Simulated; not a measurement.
Compare A (`NC1=C[SiH]1[SiH3]`) with its isomer B (`CC1=N[SiH2][SiH2]1`).

Isolated molecules relaxed with PBE0-D4/def2-TZVP; ΔE leaves out vibrations. CCSD(T)/CBS adds triple-zeta CCSD(T) − MP2 to the extrapolated MP2 energy (def2 sets, frozen cores). DFT in def2-TZVPP. B3LYP here is the variant with VWN-RPA as its local correlation; programs differ in this. Each species was taken in one conformer, which may not be the lowest.

Which isomer does CCSD(T)/CBS put lower? Give the gap. (An estimate is asked.)

The calculation gave: B, by 25.5 kcal/mol.

Give E(B) − E(A) in kcal/mol with CCSD(T)/def2-TZVPP, r2SCAN-D4, PBE0-D4, MP2/def2-TZVPP, CCSD/def2-TZVPP, B3LYP-D4, PBE-D4. (Best estimate.)

The program gave: CCSD(T)/def2-TZVPP -26.1, r2SCAN-D4 -21.6, PBE0-D4 -21.8, MP2/def2-TZVPP -25.1, CCSD/def2-TZVPP -25.9, B3LYP-D4 -23.7, PBE-D4 -21.2. None reverses the order clearly.

Largest T1 diagnostic: 0.014.

The D4 term adds −1.0 kcal/mol with B3LYP and −0.5 kcal/mol with PBE0; it sums over pairs of atoms, weighted by their polarisabilities, and B3LYP, whose exchange is more repulsive, gets the larger term. From PBE to PBE0 (25 % exact exchange), in def2-TZVPP and without D4, E(B) − E(A) moves by −0.7 kcal/mol.

Wall-clock times of runs on species here (12 atoms): PBE-D4/def2-TZVPP single point (2 runs), 1.6 to 2.9 s each; CCSD(T)/def2-TZVPP single point (2 runs), 42 s to 2.6 min each. They ran on 4 threads of Arm Neoverse V1 or Intel Xeon 6975P-C. The hosts were shared, so the times are rough. The program was a development build.
